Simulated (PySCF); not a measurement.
C₇H₁₀N (charge -1).
InChI=1S/C7H10N/c1-8(2)7-5-3-4-6-7/h3-6H,1-2H3/q-1

Computed with PBE0-D3(BJ)/def2-SVP geometry optimisation, gas phase (PySCF).

Masses are those of the commonest isotopes; rigid-rotor values at the optimised geometry. 

**Question.** What are A, B and C (GHz)?

**Answer.** Ia = 111.18, Ib = 361.98, Ic = 374.88 u·Å²; 505379 MHz·u·Å²/I gives 4546, 1396 and 1348 MHz, that is A = 4.5456, B = 1.3961, C = 1.3481 GHz.

**Question.** What kind of rotor is it?

**Answer.** A near-prolate asymmetric top; Ray's κ = -0.970.

**Question.** What does the inertial defect say?

**Answer.** Not planar: Δ = Ic − Ia − Ib = -98.29 u·Å². For a rigid frame Δ = −2 Σ m c², so Σ m c² = 49.14 u·Å² lies off the ab plane: 15.07 from hydrogen and 34.08 from heavier atoms. The atom farthest from that plane is 2.08 Å away.

**Question.** Where do the levels up to J = 4 lie, in cm⁻¹?

**Answer.** Above 0(0,0):
J = 1: 1(0,1) 0.0915, 1(1,1) 0.1966, 1(1,0) 0.1982
J = 2: 2(0,2) 0.2746, 2(1,2) 0.3781, 2(1,1) 0.3829, 2(2,1) 0.6980, 2(2,0) 0.6981
J = 3: 3(0,3) 0.5491, 3(1,3) 0.6503, 3(1,2) 0.6599, 3(2,2) 0.9727, 3(2,1) 0.9727, 3(3,1) 1.5019, 3(3,0) 1.5019
J = 4: 4(0,4) 0.9151, 4(1,4) 1.0132, 4(1,3) 1.0292, 4(2,3) 1.3388, 4(2,2) 1.3391, 4(3,2) 1.8681, 4(3,1) 1.8681, 4(4,1) 2.6091, 4(4,0) 2.6091
Those of J = 1 are B + C, A + C and A + B.

**Question.** Which types of transition are allowed, and where do some lines up to J = 4 fall?

**Answer.** The dipole components (about the centre of mass, as the species is charged) are |μa| = 4.21 D, |μb| = 0.29 D, |μc| = 0.00 D; the mirror of this Cs structure is the ab plane, so μc vanishes by symmetry (the 0.02 D computed is a residue) and there are no c-type lines. The squared components, which scale the intensities, stand as 1.00 : 0.00 (a : b). Some lines, for components of 0.1 D or more:

| type | branch | J(Ka,Kc) | MHz | lower level (cm⁻¹) |
| --- | --- | --- | --- | --- |
| a | R | 1(0,1) ← 0(0,0) | 2744 | 0.000 |
| b | Q | 1(1,0) ← 1(0,1) | 3197 | 0.092 |
| b | Q | 2(1,1) ← 2(0,2) | 3246 | 0.275 |
| b | R | 1(1,1) ← 0(0,0) | 5894 | 0.000 |
| a | R | 3(2,2) ← 2(2,1) | 8233 | 0.698 |
| a | R | 3(1,2) ← 2(1,1) | 8305 | 0.383 |
| b | Q | 4(2,2) ← 4(1,3) | 9289 | 1.029 |
| b | Q | 3(2,1) ← 3(1,2) | 9379 | 0.660 |
| b | Q | 3(2,2) ← 3(1,3) | 9665 | 0.650 |
| b | Q | 4(2,3) ← 4(1,4) | 9761 | 1.013 |
| b | Q | 4(3,2) ← 4(2,3) | 15869 | 1.339 |
| b | R | 3(3,0) ← 2(2,1) | 24100 | 0.698 |
| b | R | 4(3,2) ← 3(2,1) | 26843 | 0.973 |
| b | R | 4(4,1) ← 3(3,0) | 33191 | 1.502 |

**Question.** Estimate the classical rotational partition function at 25 K, 100 K and 298.15 K.

**Answer.** Point group Cs, symmetry number σ = 1; q = (√π/σ)·√((kT/h)³/(ABC)), k/h = 20836.6 MHz/K: 7200 at 25 K, 57600 at 100 K, 297000 at 298.15 K.

Not checked by PBE0-D3(BJ)/def2-SVP frequencies. Zero-point vibration and centrifugal distortion are left out. A rigid rotor knows nothing of internal rotation, which can split or shift real lines. Quadrupole hyperfine structure (14N) is left out.

The values belong to the conformer `[CH3:1][N:2]([CH3:3])[c:4]1[cH:5][cH:6][cH:7][cH-:8]1`: C1–N2–C4–C5 65°.

Run time: the PBE0-D3(BJ)/def2-SVP geometry optimisation behind this (18 atoms in its input) took 61 s of wall time on one thread of Arm Neoverse V2, with a peak memory of 0.76 GiB. The host was shared, so the time is rough.
